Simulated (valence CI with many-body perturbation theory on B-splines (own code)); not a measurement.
# Energy levels of Hs XCIV

Method: valence CI with perturbative core correlation (CI+MBPT): five valence electrons over a frozen Dirac-Fock core [Ne], radial functions for each j: 11 s, 11 p, 10 d, 8 f, 5 g, 2 h, with the one-electron correlation potential Σ1 (screened to all orders), the two-electron term Σ2, the three-electron term Σ3, Breit, model QED; selected single and double excitations, second order for the rest, scaled by the run's own slope (own B-spline code, finite nucleus).

The last digits are not significant, and no measured levels were compared; by estimate large intervals hold to a few tenths of a per cent, small ones and those within an open d or f shell to about a per cent. Among the levels kept, up to 3800 cm⁻¹ of a level comes from second order outside the variational space, and about a tenth of that is noise between levels of different J, which matters for small intervals.

Levels 1 to 45 of 180, with energies above the lowest level, (3s^2 3p1/2^2 3p3/2) J=3/2. "Leading %" is the weight of the configuration and term that name the level; weights of strongly mixed levels are sums over their largest components and can fall short. In the jj column 3d3/2^4 stands for four electrons in 3d with j = 3/2. Lifetimes count E1, E2, E3, M1 and M2 decay at the calculated energies, and are blank where another channel may lead or the interval is too uncertain; long ones can be off by a factor of two.

```
No.  Configuration  Term    J  E (× 10³ cm⁻¹)  Leading %      g  Lifetime                      Leading jj
  1         3s²3p³   ²P°  3/2            0.00         50  1.307                3s^2 3p1/2^2 3p3/2 (100 %)
  2       3s²3p²3d    ²D  3/2          3041.8         44  0.765   32.0 ps      3s^2 3p1/2^2 3d3/2 (100 %)
  3       3s²3p²3d    ²D  5/2          6947.0         37  1.172    398 fs      3s^2 3p1/2^2 3d5/2 (100 %)
  4         3s²3p³   ⁴S°  3/2           19383         55  1.439   8.55 ps      3s^2 3p1/2 3p3/2^2 (100 %)
  5         3s²3p³   ²D°  5/2           19511        100  1.166   13.0 ps      3s^2 3p1/2 3p3/2^2 (100 %)
  6         3s²3p³   ²P°  1/2           19725        100  0.618   13.6 ps      3s^2 3p1/2 3p3/2^2 (100 %)
  7          3s3p⁴    ⁴P  5/2           22024         62  1.409   89.2 fs       3s 3p1/2^2 3p3/2^2 (91 %)
  8       3s²3p²3d    ⁴F  3/2           22268         25  1.062    111 fs   3s^2 3p1/2 3p3/2 3d3/2 (65 %)
  9       3s²3p²3d    ⁴F  5/2           22356         47  0.956   8.83 ps   3s^2 3p1/2 3p3/2 3d3/2 (97 %)
 10       3s²3p²3d    ⁴D  1/2           22375         43  0.936    100 fs   3s^2 3p1/2 3p3/2 3d3/2 (62 %)
 11       3s²3p²3d    ⁴D  1/2           22444         37  1.175    216 fs   3s^2 3p1/2 3p3/2 3d3/2 (61 %)
 12       3s²3p²3d    ²D  3/2           22458         23  0.948   76.8 fs   3s^2 3p1/2 3p3/2 3d3/2 (74 %)
 13       3s²3p²3d    ²G  7/2           22494         58  0.982   61.7 ps  3s^2 3p1/2 3p3/2 3d3/2 (100 %)
 14       3s²3p²3d    ²D  5/2           22957         37  1.121   8.30 fs   3s^2 3p1/2 3p3/2 3d3/2 (95 %)
 15       3s²3p²3d    ²P  1/2           23165         31  1.666   5.49 fs   3s^2 3p1/2 3p3/2 3d3/2 (77 %)
 16       3s²3p²3d    ²D  3/2           23233         22  1.179   3.65 fs   3s^2 3p1/2 3p3/2 3d3/2 (61 %)
 17        3s3p³3d   ⁴D°  5/2           25022         28  1.208   2.03 ps   3s 3p1/2^2 3p3/2 3d3/2 (97 %)
 18        3s3p³3d   ⁴D°  3/2           25042         29  1.173    408 fs   3s 3p1/2^2 3p3/2 3d3/2 (96 %)
 19        3s3p³3d   ⁴P°  1/2           25090         47  2.204   1.99 ps   3s 3p1/2^2 3p3/2 3d3/2 (99 %)
 20        3s3p³3d   ²F°  7/2           25173         28  1.181   3.16 ps   3s 3p1/2^2 3p3/2 3d3/2 (99 %)
 21        3s3p³3d   ²D°  3/2           25358         19  1.011   76.5 fs   3s 3p1/2^2 3p3/2 3d3/2 (79 %)
 22       3s²3p3d²   ⁴G°  5/2           25363         32  0.786    162 fs       3s^2 3p1/2 3d3/2^2 (65 %)
 23        3s3p³3d   ⁴D°  1/2           25529         27  0.532   29.7 fs   3s 3p1/2^2 3p3/2 3d3/2 (77 %)
 24        3s3p³3d   ²F°  5/2           25733         20  0.865   7.20 fs   3s 3p1/2^2 3p3/2 3d3/2 (67 %)
 25       3s²3p²3d    ⁴D  7/2           26083         48  1.286   13.4 ps  3s^2 3p1/2 3p3/2 3d5/2 (100 %)
 26       3s²3p²3d    ²G  9/2           26230         66  1.155    118 ps  3s^2 3p1/2 3p3/2 3d5/2 (100 %)
 27       3s²3p3d²   ²P°  1/2           26246         39  0.618   5.71 fs       3s^2 3p1/2 3d3/2^2 (77 %)
 28       3s²3p²3d    ²P  3/2           26267         48  1.296    476 fs  3s^2 3p1/2 3p3/2 3d5/2 (100 %)
 29       3s²3p²3d    ²F  5/2           26313         41  1.080    550 fs  3s^2 3p1/2 3p3/2 3d5/2 (100 %)
 30       3s²3p3d²   ²D°  3/2           26335         33  0.805   3.72 fs       3s^2 3p1/2 3d3/2^2 (76 %)
 31       3s²3p²3d    ⁴P  5/2           26501         42  1.282    202 fs   3s^2 3p1/2 3p3/2 3d5/2 (99 %)
 32       3s²3p²3d    ²F  7/2           26558         70  1.120    235 fs  3s^2 3p1/2 3p3/2 3d5/2 (100 %)
 33       3s²3p²3d    ²D  3/2           26681         59  0.922    332 fs  3s^2 3p1/2 3p3/2 3d5/2 (100 %)
 34       3s²3p²3d    ²P  1/2           26707         54  1.213    266 fs   3s^2 3p1/2 3p3/2 3d5/2 (99 %)
 35       3s3p²3d²    ⁴F  3/2           28160         44  0.501   4.77 ps      3s 3p1/2^2 3d3/2^2 (100 %)
 36       3s3p²3d²    ⁴F  5/2           28300         21  1.015   3.03 ps      3s 3p1/2^2 3d3/2^2 (100 %)
 37       3s3p²3d²    ⁴P  1/2           28595         42  2.051   3.93 ps       3s 3p1/2^2 3d3/2^2 (99 %)
 38        3s3p³3d   ⁴F°  9/2           28716         52  1.306   8.98 ps   3s 3p1/2^2 3p3/2 3d5/2 (99 %)
 39        3s3p³3d   ²D°  5/2           28960         29  1.334   98.6 fs   3s 3p1/2^2 3p3/2 3d5/2 (96 %)
 40        3s3p³3d   ⁴D°  7/2           29049         33  1.253    245 fs   3s 3p1/2^2 3p3/2 3d5/2 (94 %)
 41        3s3p³3d   ²D°  3/2           29113         35  1.095    124 fs   3s 3p1/2^2 3p3/2 3d5/2 (92 %)
 42        3s3p³3d   ²F°  7/2           29201         24  1.140   35.4 fs   3s 3p1/2^2 3p3/2 3d5/2 (74 %)
 43       3s²3p3d²   ⁴F°  5/2           29307         26  1.072    259 fs   3s^2 3p1/2 3d3/2 3d5/2 (77 %)
 44       3s²3p3d²   ⁴G°  7/2           29322         43  1.022    159 fs   3s^2 3p1/2 3d3/2 3d5/2 (89 %)
 45        3s3p³3d   ²P°  1/2           29394         31  0.967    322 fs   3s 3p1/2^2 3p3/2 3d5/2 (77 %)
```

The ionisation energy to 3s²3p² ³P0 of the next ion comes out as 14819 eV (NIST: 14800 ± 400 eV (theoretical)). All 180 levels together are meant to be complete up to 50676 × 10³ cm⁻¹.

Time and hardware: the run behind this took 2.5 min of wall time on one thread of Arm Neoverse V1. The host was shared, so the time is rough.
